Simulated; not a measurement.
Cartesian coordinates in Å:
```
C 0.8617 -1.7037 1.0318
C 1.0235 -0.2055 1.2500
Ge -0.6196 0.8053 0.8830
C -1.2313 0.4757 -0.9537
C -0.1813 0.8195 -2.0015
H 1.7858 -2.2454 1.2523
H 0.0788 -2.1197 1.6719
H 0.5906 -1.9334 -0.0024
H 1.3241 0.0057 2.2799
H 1.8153 0.1951 0.6101
H -0.3558 2.3167 1.0699
H -1.7169 0.3764 1.8835
H -1.5217 -0.5764 -1.0280
H -2.1428 1.0583 -1.1131
H -0.5487 0.6370 -3.0153
H 0.7261 0.2228 -1.8736
H 0.1121 1.8713 -1.9450
```

Total charge 0; spin multiplicity 1.

Task: List the ωB97M-V/def2-TZVPP orbital energies in eV. (Estimate.)

Result: Computed: Occupied: -10865.84, -1361.69, -1209.42, -1209.41, -1209.41, -281.22, -281.22, -281.20, -281.20, -173.48, -122.73, -122.72, -122.70, -35.55, -35.53, -35.51, -35.46, -35.46, -24.09, -23.69, -20.18, -19.76, -16.89, -15.21, -14.88, -14.10, -13.99, -13.01, -12.77, -12.24, -12.09, -11.10, -10.44, -10.00. Lowest empty: 2.35, 2.76, 3.34, 3.57, 3.95, 3.95, 4.07, 4.56.

Wall-clock times of runs on this molecule (17 atoms): B97M-V/def2-TZVPP single point, 19 s; wB97M-V/def2-TZVPP single point, 23 s. They ran on 4 threads of Arm Neoverse V2. The hosts were shared, and the program was a development build.
